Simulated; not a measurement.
Results of a calculation; reference values are marked as such.
U III, configuration [Rn] 5f4. Code: a radial shooting solver on a logarithmic mesh with Libxc functionals. Model: scalar-relativistic Kohn-Sham, PBE, spin-polarised, spherical densities, point nucleus; open shells are filled with parallel spins first (spin-orbit coupling, left out, can overturn this in heavy ions).

Radial electron density D(r) = 4 pi r^2 rho(r):

```
   r/bohr * D(r) (the largest magnitude, 179, reaches the edge; | marks zero)
 0.001531 |           *
 0.001768 |             *
 0.002058 |               *
 0.002377 |                  *
 0.002767 |                     *
 0.003195 |                        *
  0.00372 |                            *
 0.004296 |                               *
 0.004961 |                                  *
 0.005776 |                                    *
  0.00667 |                                      *
 0.007765 |                                        *
 0.008968 |                                        *
  0.01044 |                                       *
  0.01206 |                                      *
  0.01392 |                                    *
  0.01621 |                                   *
  0.01872 |                                   *
  0.02179 |                                     *
  0.02517 |                                         *
   0.0293 |                                              *
  0.03384 |                                                   *
  0.03908 |                                                      *
   0.0455 |                                                      *
  0.05255 |                                                   *
  0.06117 |                                              *
  0.07065 |                                           *
  0.08224 |                                            *
  0.09498 |                                                *
   0.1097 |                                                    *
   0.1277 |                                                   *
   0.1475 |                                              *
   0.1717 |                                     *
   0.1983 |                                *
   0.2308 |                                 *
   0.2666 |                                    *
   0.3079 |                                     *
   0.3584 |                               *
   0.4139 |                       *
   0.4819 |               *
   0.5565 |            *
   0.6479 |           *
   0.7482 |          *
   0.8641 |        *
    1.006 |      *
    1.162 |    *
    1.352 |   *
    1.562 |  *
    1.818 | *
      2.1 | *
    2.425 |*
    2.823 *
    3.261 *
    3.796 *
    4.384 *
    5.103 *
    5.894 *
```

D(r) has 4 maxima, at r = 0.00855, 0.0423, 0.118, 0.293 bohr, and minima at 0.0173, 0.0747, 0.210 bohr, inside which lie 1.84, 10.83, 30.21 electrons.

Cost: the run behind this took 0.76 s of wall time on one thread (processor not recorded).
